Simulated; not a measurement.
Exchange energies: the exact (Fock) value of the Kohn-Sham orbitals and density-functional approximations, as 100 (|E| - |E exact|)/|E exact|, negative where the magnitude is too small. Species: Ra+ [Rn] 7s1; Ga3+ [Ar] 3d10; Ba [Xe] 6s2; Cu [Ar] 3d10 4s1; As4+ [Ar] 3d10 4s1. All-electron calculation, non-relativistic Kohn-Sham, r2SCAN, spin-polarised, spherical densities, point nucleus; meta-GGA in the generalised Kohn-Sham scheme. Program: a radial shooting solver on a logarithmic mesh with Libxc functionals. Every spin shell is full or empty, so the densities are truly spherical. Functionals are evaluated on that one density, not self-consistently.

functional	Ra+	Ga3+	Ba	Cu	As4+
exact (hartree)	-401.251	-72.8364	-189.075	-65.6179	-80.2423
LDA	-3.70	-5.82	-4.66	-5.65	-5.73
B88	+0.01	+0.18	+0.01	+0.52	+0.13
PBEsol	-1.78	-2.56	-2.20	-2.30	-2.56
RPBE	-0.28	0.00	-0.26	+0.34	-0.06
PW86	-0.47	+0.23	-0.24	+0.65	+0.14
OPTX	+1.94	+0.90	+1.32	+1.08	+0.90
WC	-0.65	-0.94	-0.83	-0.64	-0.97
B86b	-0.06	+0.19	-0.02	+0.54	+0.13
G96	+0.42	+0.43	+0.34	+0.73	+0.39
EV93	-0.59	+0.31	-0.38	+0.69	+0.21
APBE	+0.18	+0.57	+0.28	+0.95	+0.51
TPSS	-0.50	+0.09	-0.34	+0.44	0.00
revTPSS	-0.94	-0.64	-0.95	-0.31	-0.72
r2SCAN	-0.24	+0.07	-0.14	+0.32	+0.03
TASK	-1.80	-2.45	-2.23	-2.42	-2.43

Time and hardware: 5 timed runs behind this took 0.2 to 0.32 s of wall time each (median 0.23 s), on one thread (processor not recorded).
